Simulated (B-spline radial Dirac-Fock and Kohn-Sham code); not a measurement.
## Rf: photoemission with 6000 eV photons

System: neutral rutherfordium, [Rn] 5f14 6d2 7s2 (predicted ground configuration).

Input file task.json (cfg lists n, l and occupation; rrms is the nuclear radius in fm):

```json
{"items": [{
  "Z": 104,
  "q": 0,
  "cfg": [[1, 0, 2], [2, 0, 2], [2, 1, 6], [3, 0, 2], [3, 1, 6], [3, 2, 10], [4, 0, 2], [4, 1, 6], [4, 2, 10], [4, 3, 14], [5, 0, 2], [5, 1, 6], [5, 2, 10], [5, 3, 14], [6, 0, 2], [6, 1, 6], [6, 2, 2], [7, 0, 2]],
  "A": 267,
  "rrms": 5.9532,
  "do": ["binding", "quiet", "photo", "scan"],
  "hv": [21.22, 40.81, 60, 80, 100, 150, 200, 300, 400, 600, 800, 1000, 1253.6, 1486.9, 2000, 2984.4, 4000, 5414.7, 6000, 8047.8, 9251.7, 12000, 15000, 17479.3, 22162.9, 30000, 40000, 59318.2, 80000, 100000, 150000, 200000]
}]}
```

Launch: `python xray_run.py task.json out`

The computed values come from a radial finite-basis atomic code: independent-particle photoionisation in a Dirac-Hartree-Slater potential with a Latter tail, all multipoles, thresholds from Dirac-Fock ΔSCF. The asymmetry parameter β is from the dipole term alone. Kinetic energies are from the vacuum level. Open shells are spread statistically over j, without multiplet splitting.

The last column is dσ/dΩ = σ/(4π) · [1 + β P₂(cos θ)] at θ = 90° from the polarisation vector of linearly polarised light.

| subshell | electrons | binding (eV) | kinetic (eV) | σ (kb) | β | dσ/dΩ (kb/sr) |
| --- | --- | --- | --- | --- | --- | --- |
| 3d3/2 | 4 | 5333.2 | 666.8 | 87.3 | 0.54 | 5.06 |
| 3d5/2 | 6 | 5020.5 | 979.5 | 116 | 0.89 | 5.10 |
| 4s | 2 | 2274.1 | 3725.9 | 4.45 | 1.49 | 0.0894 |
| 4p1/2 | 2 | 2057.3 | 3942.7 | 5.61 | 1.60 | 0.0897 |
| 4p3/2 | 4 | 1584.1 | 4415.9 | 15.3 | 1.54 | 0.281 |
| 4d3/2 | 4 | 1247.0 | 4753.0 | 16.4 | 1.35 | 0.426 |
| 4d5/2 | 6 | 1165.0 | 4835.0 | 21.7 | 1.38 | 0.539 |
| 4f5/2 | 6 | 720.0 | 5280.0 | 7.98 | 1.06 | 0.299 |
| 4f7/2 | 8 | 697.4 | 5302.6 | 9.65 | 1.02 | 0.377 |
| 5s | 2 | 551.2 | 5448.8 | 1.44 | 1.56 | 0.0254 |
| 5p1/2 | 2 | 458.2 | 5541.8 | 1.72 | 1.70 | 0.0206 |
| 5p3/2 | 4 | 333.8 | 5666.2 | 4.16 | 1.63 | 0.0616 |
| 5d3/2 | 4 | 197.0 | 5803.0 | 3.62 | 1.43 | 0.0827 |
| 5d5/2 | 6 | 178.5 | 5821.5 | 4.69 | 1.41 | 0.111 |
| 5f5/2 | 6 | 22.98 | 5977.0 | 1.13 | 1.06 | 0.0422 |
| 5f7/2 | 8 | 20.08 | 5979.9 | 1.33 | 1.02 | 0.0521 |
| 6s | 2 | 86.34 | 5913.7 | 0.312 | 1.57 | 0.00530 |
| 6p1/2 | 2 | 55.10 | 5944.9 | 0.319 | 1.72 | 0.00358 |
| 6p3/2 | 4 | 33.79 | 5966.2 | 0.634 | 1.64 | 0.00916 |
| 6d3/2 | 0.8 | 4.85 | 5995.2 | 0.0461 | 1.43 | 0.00105 |
| 6d5/2 | 1.2 | 4.33 | 5995.7 | 0.0526 | 1.41 | 0.00124 |
| 7s | 2 | 6.98 | 5993.0 | 0.0328 | 1.57 | 0.000559 |

Branching ratios of the spin-orbit partners (statistical value in brackets): 3d 1.33 (1.50), 4p 2.74 (2.00), 4d 1.32 (1.50), 4f 1.21 (1.33), 5p 2.42 (2.00), 5d 1.30 (1.50), 5f 1.18 (1.33), 6p 1.98 (2.00), 6d 1.14 (1.50).
